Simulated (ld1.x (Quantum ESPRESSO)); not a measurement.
## Logarithmic derivatives: curium (Cm), TM

ld1.x (Quantum ESPRESSO) 7.5 input, shortened:

```
&input
   title='Cm', zed=96., rel=1, dft='PBE', iswitch=3,
   config='[Rn] 5f7 6d1 7s0 7p0'
 /
 &inputp
   pseudotype=2, tm=.true., lloc=0,
   nlcc=.true., new_core_ps=.true., rcore=1.15
 /
4
6P  2  1   6.00   0.00  1.65  1.65  0.0
6D  3  2   1.00   0.00  2.80  2.80  0.0
5F  4  3   7.00   0.00  1.15  1.15  0.0
6S  1  0   2.00   0.00  2.25  2.25  0.0
 &test
   configts(1)='5f7 6s2 6p6 6d1 7s0 7p0'
 /
```

The phase is arctan(r·u′/u) with u = r·R(r), unwrapped; energies in Ry, scanned from -7 to 5 Ry. A pole is an energy at which the radial function vanishes at the test radius. The pseudo phase is shifted by a multiple of π to meet the all-electron one at the reference energy, and phase errors are pseudo minus all-electron; the curves can meet again beyond the range given. Levels narrower than the energy grid can be missing from the lists of poles.

Problem. For each channel, where are the poles, and over which energies does the pseudopotential scatter like the atom?

Solution.

```csv
channel,radius (bohr),reference energy (Ry),"poles, all-electron","poles, pseudo",unbroken range about the reference energy with phases within 0.05 rad,phase error 1 Ry above the reference energy (rad)
s,3.06,-5.14,"-5.12, 0.94","-5.12, -0.41, 4.75",below -2.4,-0.003
p,3.06,-2.93,"-2.78, 2.73","-2.78, 1.99",below -0.9,-0.005
d,3.06,-1.07,-0.31,"-0.32, 4.43",below 1.1,-0.005
f,3.06,-1.52,"-1.47, 2.64","-1.47, 2.35",below -0.1,-0.017
```

Phases in the p channel:

| E (Ry) | all-electron | pseudo |
| --- | --- | --- |
| -7.00 | 1.428 | 1.428 |
| -6.48 | 1.420 | 1.420 |
| -5.96 | 1.411 | 1.411 |
| -5.44 | 1.399 | 1.399 |
| -4.92 | 1.383 | 1.383 |
| -4.40 | 1.360 | 1.360 |
| -3.88 | 1.320 | 1.319 |
| -3.36 | 1.190 | 1.188 |
| -2.84 | -1.504 | -1.505 |
| -2.32 | -1.740 | -1.743 |
| -1.80 | -1.823 | -1.829 |
| -1.28 | -1.919 | -1.937 |
| -0.76 | -2.104 | -2.169 |
| -0.24 | -2.658 | -3.008 |
| 0.28 | -3.878 | -4.170 |
| 0.80 | -4.375 | -4.496 |
| 1.32 | -4.544 | -4.622 |
| 1.84 | -4.629 | -4.695 |
| 2.36 | -4.682 | -4.750 |
| 2.88 | -4.723 | -4.804 |
| 3.40 | -4.758 | -4.873 |
| 3.92 | -4.794 | -4.996 |
| 4.44 | -4.836 | -5.379 |
| 4.96 | -4.895 | -6.960 |

Time and hardware: the calculation behind this took 4.7 s of wall time on one thread (processor not recorded).
